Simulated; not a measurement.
Species: Zn V. Configuration: [Ar] 3d7 4d1 (not the ground configuration). Calculated with a radial shooting solver on a logarithmic mesh with Libxc functionals: Dirac Kohn-Sham, BP86, spin-unpolarised, spherical densities, point nucleus; open shells fill j = l - 1/2 first.

Unscreened Slater integrals over Kohn-Sham orbitals (eV). Large and small components are both included. Empty in this configuration: 4s1/2.

| integral | value |
|---|---|
| F0(4d3/2,4d3/2) | 9.4752 |
| F2(4d3/2,4d3/2) | 4.9887 |
| F0(4d3/2,3d5/2) | 12.553 |
| F2(4d3/2,3d5/2) | 2.4416 |
| G2(4d3/2,3d5/2) | 1.0022 |
| G4(4d3/2,3d5/2) | 0.73704 |
| F0(4d3/2,3d3/2) | 12.560 |
| F2(4d3/2,3d3/2) | 2.4343 |
| G0(4d3/2,3d3/2) | 0.95528 |
| G2(4d3/2,3d3/2) | 1.0040 |
| F0(4d3/2,3p3/2) | 12.605 |
| F2(4d3/2,3p3/2) | 2.2269 |
| G1(4d3/2,3p3/2) | 0.79942 |
| G3(4d3/2,3p3/2) | 0.66218 |
| F0(4d3/2,4s1/2) | 10.888 |
| G2(4d3/2,4s1/2) | 4.3142 |
| F0(3d5/2,3d5/2) | 33.719 |
| F2(3d5/2,3d5/2) | 16.069 |
| F4(3d5/2,3d5/2) | 10.092 |
| F0(3d5/2,3d3/2) | 33.796 |
| F2(3d5/2,3d3/2) | 16.101 |
| G2(3d5/2,3d3/2) | 16.080 |
| G4(3d5/2,3d3/2) | 10.099 |
| F0(3d5/2,3p3/2) | 34.484 |
| F2(3d5/2,3p3/2) | 16.576 |
| G1(3d5/2,3p3/2) | 20.219 |
| G3(3d5/2,3p3/2) | 12.470 |
| F0(3d5/2,4s1/2) | 17.142 |
| G2(3d5/2,4s1/2) | 1.7938 |
| F0(3d3/2,3d3/2) | 33.874 |
| F2(3d3/2,3d3/2) | 16.134 |
| F0(3d3/2,3p3/2) | 34.563 |
| F2(3d3/2,3p3/2) | 16.603 |
| G1(3d3/2,3p3/2) | 20.231 |
| G3(3d3/2,3p3/2) | 12.478 |
| F0(3d3/2,4s1/2) | 17.152 |
| G2(3d3/2,4s1/2) | 1.7798 |
| F0(3p3/2,3p3/2) | 35.581 |
| F2(3p3/2,3p3/2) | 17.857 |
| F0(3p3/2,4s1/2) | 17.291 |
| G1(3p3/2,4s1/2) | 1.3498 |
| F0(4s1/2,4s1/2) | 13.646 |

The run behind this needed 0.11 s (wall time) on one thread of Arm Neoverse V2. The host was shared with other jobs.
